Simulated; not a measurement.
Gas-phase electronic energies from the program, PBE0-D4/def2-TZVP geometries. CBS: MP2 limit from def2 TZ/QZ plus the TZ coupled-cluster correction, frozen cores. This one scheme is used for every species. Functionals use def2-TZVPP. B3LYP here is the variant with VWN-RPA as its local correlation; programs differ in this. Each species was taken in one conformer, which may not be the lowest.

Consider the formal hydrolysis of the Si–C bond: `S[SiH](Cl)CCl` + H₂O → `O[SiH](S)Cl` + `CCl`.

| level | ΔE (kcal/mol) | difference from CCSD(T)/CBS |
| --- | --- | --- |
| LDA (SPW92) | -24.3 | 0.4 |
| PBE-D4 | -23.6 | 1.1 |
| revPBE-D4 | -23.0 | 1.7 |
| BLYP-D4 | -25.4 | -0.7 |
| B97M-V | -27.1 | -2.4 |
| ωB97M-V | -25.8 | -1.1 |
| PBE | -25.1 | -0.4 |
| BLYP | -28.3 | -3.6 |
| r2SCAN | -26.9 | -2.2 |
| B3LYP | -28.5 | -3.8 |
| BHLYP | -29.4 | -4.7 |
| RPA@PBE/def2-TZVPP | -25.1 | -0.4 |
| HF/def2-SVP | -28.6 | -3.9 |
| CCSD(T)/def2-SVP | -24.5 | 0.2 |
| CCSD(T)/def2-TZVPP | -25.5 | -0.8 |
| HF/def2-QZVPP | -31.6 | -6.9 |
| CCSD(T)/CBS | -24.7 | 0 |

Largest T1 diagnostic among the species: 0.011.

The D4 term adds +2.4 kcal/mol with B3LYP and +1.4 kcal/mol with PBE0; it sums over pairs of atoms, weighted by their polarisabilities, and B3LYP, whose exchange is more repulsive, gets the larger term. Leaving LDA and LC-ωPBE aside and taking each functional with its dispersion term where it has one, the values, not all of them listed here, spread over 4.5 kcal/mol, from B2PLYP to revPBE-D4. LDA lies +0.8 kcal/mol from PBE without D4.

CCSD(T)/CBS has its own doubt, a few kJ/mol and more with outer-core shells, so smaller differences from it don't rank the levels.

Wall times of runs on species here (3 to 9 atoms): CCSD(T)/def2-SVP single point (4 runs), 0.15 to 3.8 s each on 2 to 4 threads; PBE0-D4/def2-TZVPP single point (4 runs), 0.2 to 4.2 s each on 2 to 4 threads; CCSD(T)/def2-QZVPP single point (2 runs), 1.4 to 28 s each on 2 threads; PBE0-D4/def2-TZVP vibrational analysis (4 runs), 0.8 s to 2.5 min each on 2 to 4 threads. The processor was Arm Neoverse V1 (where recorded). Some hosts were shared, so the times are rough. The program was a development build.
